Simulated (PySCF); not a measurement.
Spectrum to structure. Method used: TDDFT wB97X-D/def2-SVPD, vertical, gas phase, core orbitals frozen in the response in PySCF. Geometries: GFN2-xTB, one conformer each.

```tsv
state	E (eV)	λ (nm)	f
S1	7.86	157.8	0.0097
S2	7.95	155.9	0.040
S3	8.42	147.3	0.075
S4	8.55	145.1	0.015
S5	8.76	141.5	0.076
S6	9.04	137.1	0.034
S7	9.06	136.8	0.120
S8	9.11	136.1	0.092
```

Triplets computed (Tamm–Dancoff): 7.30, 7.34, 7.97 eV.

Question: Which candidate is it? All have the formula C4H9F3Si.
A. `FC(F)C[C@H](F)C[SiH3]`
B. `C[SiH2]CC(F)(F)CF`
C. `FC[C@@](C)(F)[SiH2]CF`
D. `FCCCC[SiH](F)F`

Answer: C. Its S1, at 7.86 eV, is the lowest among the candidates; the nearest of the others has S1 at 8.31 eV. S1 is HOMO→LUMO (25%), HOMO→LUMO+2 (20%), HOMO→LUMO+1 (19%). Löwdin shares by element: HOMO carbon 35% or more, silicon 18%, fluorine 18% or more (atoms not listed hold the other 29%); LUMO silicon 34%, hydrogen 20% or more, carbon 11% or more (atoms not listed hold the other 36%). At the same level the other candidates give, for their lowest levels:
- `C[SiH2]CC(F)(F)CF`: 8.84 eV (f 0.069); 9.00 eV (f 0.045); 9.11 eV (f 0.024); 9.13 eV (f 0.003); 9.15 eV (f 0.003); T1 8.44 eV; HOMO -11.06, LUMO 2.06 eV
- `FC(F)C[C@H](F)C[SiH3]`: 8.56 eV (f 0.055); 8.97 eV (f 0.009); 9.04 eV (f 0.008); 9.15 eV (f 0.056); 9.27 eV (f 0.077); T1 8.09 eV; HOMO -10.80, LUMO 1.95 eV
- `FCCCC[SiH](F)F`: 8.31 eV (f 0.003); 8.74 eV (f 0.054); 9.09 eV (f 0.015); 9.38 eV (f 0.048); 9.52 eV (f 0.013); T1 7.95 eV; HOMO -10.77, LUMO 2.17 eV

Shape of the structure used: `[CH3:1][C@@:2]([F:3])([CH2:4][F:5])[SiH2:6][CH2:7][F:8]`: C1–C2–C4–F5 156°, C1–C2–Si6–C7 -75°, C2–Si6–C7–F8 47°.

Run times: 4 timed runs behind this (TDDFT wB97X-D/def2-SVPD; inputs of 17 atoms) took 2 to 2.4 min of wall time each, on one thread of Arm Neoverse N1. The hosts were shared with other jobs.
